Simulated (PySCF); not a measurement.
Caution: the highest occupied level lies above zero, as is common for anions with approximate functionals because of self-interaction error.

Cartesian coordinates (Å):
SMILES: [SiH3][B-]C#C
```xyz
8

C      2.6951     1.0423    -0.5725
C      1.5361     0.6026    -0.4545
B      0.1989     0.0983    -0.3161
Si    -1.5632    -0.6032    -0.1520
H      3.6872     1.4100    -0.6756
H     -2.4250    -0.5528    -1.3955
H     -2.4565     0.0635     0.8718
H     -1.6726    -2.0607     0.2428
```
Charge -1, spin multiplicity 3.

Question: What is the computed total energy and highest occupied spin orbital (PBE0-D3(BJ)/def2-TZVPD run with PySCF)?

Answer: 
- total energy = -392.6505 Ha
- highest occupied spin orbital = 0.29 eV
